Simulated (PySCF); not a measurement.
**Dipole moment and polarisability of `N#CCPCCP`**

Compound: C4H9NP2.
Structure used (GFN2-xTB), in Å, numbered top down from 1:
```
atom  x, y, z in Å
N1    -3.1627   -1.2614   -0.3443
C2    -2.7445   -0.2531    0.0003
C3    -2.1684    0.9773    0.4450
P4    -0.4046    0.7112    1.0597
C5     0.2983   -0.1252   -0.4383
C6     1.5860   -0.8100    0.0100
P7     2.2343    0.1506    1.4599
H8    -2.7590    1.3873    1.2694
H9    -2.1493    1.7059   -0.3711
H10   -0.6936   -0.4714    1.7536
H11    0.5188    0.6580   -1.1728
H12   -0.4130   -0.8234   -0.8871
H13    2.3226   -0.8816   -0.7934
H14    1.3704   -1.8235    0.3637
H15    2.6352    1.2671    0.7269
H16    3.5217   -0.3989    1.4419
```

Level: B3LYP/def2-SVPD (PySCF), static field, nuclei fixed, core orbitals frozen in the response. The polarisability tensor in these axes (au):

```
x   138.22  -0.31  12.24
y    -0.31  93.53   6.78
z    12.24   6.78  89.76
```

Task: Diagonalise the tensor; give its mean and Δα, where Δα² is half the sum of the squared differences of the eigenvalues.

Result: Principal values 82.72, 97.62 and 141.17 au; mean 107.17 au = 15.88 Å³ = 17.67 × 10⁻⁴⁰ C²·m²/J; Δα = 52.60 au (49 % of the mean).

Task: What is the dipole moment, and where does it point?

Result: (2.11, 2.28, -0.17) D, 3.11 D in size, pointing from the negative to the positive side. Measured along this direction, the outermost atoms are N1 at the negative end and H15 at the positive end.

Task: Sum over states: ᾱ = Σ f/ω², ω in Eh. What share falls to these 8 lowest TDDFT singlets (eV, f)? 5.20, 0.2686; 5.50, 0.0257; 5.96, 0.0585; 6.04, 0.0236; 6.41, 0.0083; 6.60, 0.0171; 6.66, 0.0231; 6.81, 0.0407.

Result: They add up to 11.17 au, 10.4 % of the 107.17 au; the largest single term is 7.36 au, from the state at 5.20 eV. Terms in order: 7.36, 0.63, 1.22, 0.48, 0.15, 0.29, 0.38, 0.65 au. Higher excitations give the rest. The strengths listed sum to 0.466.

Task: What depolarisation ratio follows for Rayleigh scattering of linearly polarised light, taking the static tensor?

Result: ρ = 3Δα²/(45ᾱ² + 4Δα²) = 8301.8/(516844 + 11069.0) = 0.0157.

Task: Estimate the molar refractivity from the static electronic polarisability.

Result: Lorentz–Lorenz: R = (4π/3)N_A α = 2.5225 cm³/(mol·Å³) × 15.88 Å³ = 40.1 cm³/mol, in the limit of long wavelengths.

Geometry: GFN2-xTB, one conformer, isolated molecule.

The TDDFT B3LYP/def2-SVPD run behind this (16 atoms in its input) took 40 s on one thread of Arm Neoverse V1, with a peak memory of 0.88 GiB. The host was shared with other jobs, which can slow a run.
